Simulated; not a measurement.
The numbers below are computed, except where a source is named.
U IV, 89 electrons, occupied as [Rn] 5f3. Level of theory: Dirac Kohn-Sham, LDA (Slater exchange, Perdew-Wang correlation), spin-unpolarised, spherical densities, finite nucleus; open shells fill j = l - 1/2 first; Fermi nuclear charge, rms radius 5.8571 fm (a radial shooting solver on a logarithmic mesh with Libxc functionals).

Spin-orbit splittings of the eigenvalues, e(l+1/2) - e(l-1/2), with zeta = 2 splitting/(2l+1) and mean radii in bohr:

| shell | occ. | splitting (eV) | zeta (eV) | <r> j=l-1/2 | <r> j=l+1/2 |
|---|---|---|---|---|---|
| 2p | 6 | 3823 | 2548 | 0.04578 | 0.05600 |
| 3p | 6 | 880.6 | 587.0 | 0.1383 | 0.1567 |
| 3d | 10 | 178.9 | 71.55 | 0.1351 | 0.1405 |
| 4p | 6 | 229.8 | 153.2 | 0.3184 | 0.3551 |
| 4d | 10 | 42.30 | 16.92 | 0.3518 | 0.3628 |
| 4f | 14 | 11.02 | 3.149 | 0.3521 | 0.3575 |
| 5p | 6 | 54.68 | 36.45 | 0.6945 | 0.7743 |
| 5d | 10 | 8.094 | 3.237 | 0.8685 | 0.8970 |
| 5f | 3 | 0.8735 | 0.2496 | 1.402 | 1.437 |
| 6p | 6 | 9.218 | 6.145 | 1.632 | 1.848 |

Run time: the calculation behind this took 0.25 s on one thread of Arm Neoverse N1. The host was shared, so the time is rough.
